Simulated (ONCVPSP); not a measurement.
## What one change does to a pseudopotential (neptunium (Np), ONCV)

ONCVPSP 4.0.1 input, shortened (lines: element, Z, core and valence counts, functional; n l f; lmax; l rc ep ncon nbas qcut; lloc lpopt rc5 dvloc0; l nproj debl; icmod fcfact rcfact), PBE, scalar-relativistic:

```
  Np 93.00   13    5        4      upf
    1    0    2.00
    2    0    2.00
    2    1    6.00
    3    0    2.00
    3    1    6.00
    3    2   10.00
    4    0    2.00
    4    1    6.00
    4    2   10.00
    4    3   14.00
    5    0    2.00
    5    1    6.00
    5    2   10.00
    5    3    4.00
    6    0    2.00
    6    1    6.00
    6    2    1.00
    7    0    2.00
    3
    0    2.60    0.00    4    8    3.60
    1    1.85    0.00    5    9    4.10
    2    2.70    0.00    3    6    3.30
    3    1.95    0.00    4    8    8.80
    4    5    1.50    0.00
    0    2    0.70
    1    2    1.70
    2    2    1.30
    3    2    1.50
    1    0.25    0.00
```

All-electron outer shells of the reference configuration (PBE, scalar-relativistic, ld1.x):

| shell | level (eV) | outermost node (bohr) | outermost maximum (bohr) |
| --- | --- | --- | --- |
| 5d | -104.66 | 0.42 | 0.78 |
| 6s | -49.96 | 0.76 | 1.32 |
| 6p | -23.99 | 0.87 | 1.58 |
| 7s | -4.30 | 1.71 | 3.42 |
| 5f | -4.27 | 0.43 | 1.02 |
| 6d | -2.26 | 1.05 | 2.35 |

Change: p: rc 2.56.

Cutoffs: the cutoffs (Ha) at which the residual kinetic energy of the hardest occupied pseudo-wave falls to 1 and 0.1 mHa per electron; they do not see the model core or the augmentation charge, which bear on the density cutoff. Errors are all-electron minus pseudo energies relative to the spin-unpolarised reference configuration.

Question: What does the change do?

Answer: The potential gets softer (59 Ha and 74 Ha → 31 Ha and 34 Ha); both files keep a bound ghost (s); of the 3 tests that both files solve, the error grows in 1 and shrinks in 0 by more than 15 % and 0.3 meV (median size 5.7 → 13.5 meV). A larger radius leaves more room for a smooth pseudo-wave, so fewer plane waves are needed.

| quantity | base | changed |
| --- | --- | --- |
| cutoff, loose | 59 Ha | 31 Ha |
| cutoff, tight | 74 Ha | 34 Ha |
| loose cutoff by channel | s 4.7 Ha, p 59 Ha, d 4.8 Ha, f 31 Ha | s 4.7 Ha, p 5.7 Ha, d 4.8 Ha, f 31 Ha |
| bound ghosts | s | s |
| GHOST(+) flags under 300 eV | none | p at 77.5 eV |
| tests with a reliable result | 3 of 4 | 3 of 4 |
| error for 5f4 6s2 6p6 6d1 7s1, meV [ΔE 6.82 eV] | -5.7 | -5.5 |
| error for 5f4 6s2 6p6 6d1 7s0, meV [ΔE 19.07 eV] | -19 | -18 |
| error for 5f5 6s2 6p6 6d1 7s0, meV [ΔE 7.31 eV] | -1.5 | +14 |
| s: phases at 2.65 bohr within 0.05 rad from the reference energy up to (Ha; the scan ends near 5) | 3.6 | 3.6 |
| d: phases at 2.74 bohr within 0.05 rad from the reference energy up to (Ha; the scan ends near 5) | 4.0 | 4.0 |
| f: phases at 1.97 bohr within 0.05 rad from the reference energy up to (Ha; the scan ends near 5) | to the end of the scan | to the end of the scan |
| rms error of d²Exc/dni dnj with the model core, mHa | 1.70 | 1.69 |

 A true bound ghost makes a file unfit for plane-wave use even where its test errors are small: the radial tests pick states by their node count and pass the ghost by.

The phases are scanned on a grid, which can step over a narrow ghost, so a range of agreement may be shorter than given.

Cost: two timed runs behind this took 7.5 s of wall time each, on one thread (processor not recorded).
